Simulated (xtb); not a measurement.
C₆H₆, charge -1, doublet, geometry from GFN2-xTB (a state made from the parent by changing its charge; the spin is typed, not shown lowest).

xtb was given this input:
```
$ xtb mol.xyz --gfn 2 --chrg -1 --uhf 1 --vipea --json

# file mol.xyz
12

C     -0.79209486     1.14402906     0.04294872
C     -1.40815868    -0.08704909    -0.05219417
C     -0.57965949    -1.28365722    -0.09711679
C      0.79209486    -1.14402906    -0.04294872
C      1.40815868     0.08704909     0.05219417
C      0.57965949     1.28365722     0.09711679
H     -1.41475422     2.04334103     0.07671036
H     -2.49017263    -0.17889071    -0.09381208
H     -1.04845221    -2.26117925    -0.17198459
H      1.41475422    -2.04334103    -0.07671036
H      2.49017263     0.17889071     0.09381208
H      1.04845221     2.26117925     0.17198459
```

Problem. Give the vertical ionisation energy (with the method's empirical shift) at the level GFN2-xTB (xtb).

Solution. -1.68 eV

Problem. Estimate the vertical electron affinity (with the method's empirical shift) that GFN2-xTB returns for this input.

Solution. -8.18 eV

Both values are negative: at this level neither the anion nor the dianion is bound against losing an electron. The method's minimal basis keeps the extra electrons on the molecule, so these are energies of artificially confined states, not of stable gas-phase ions.
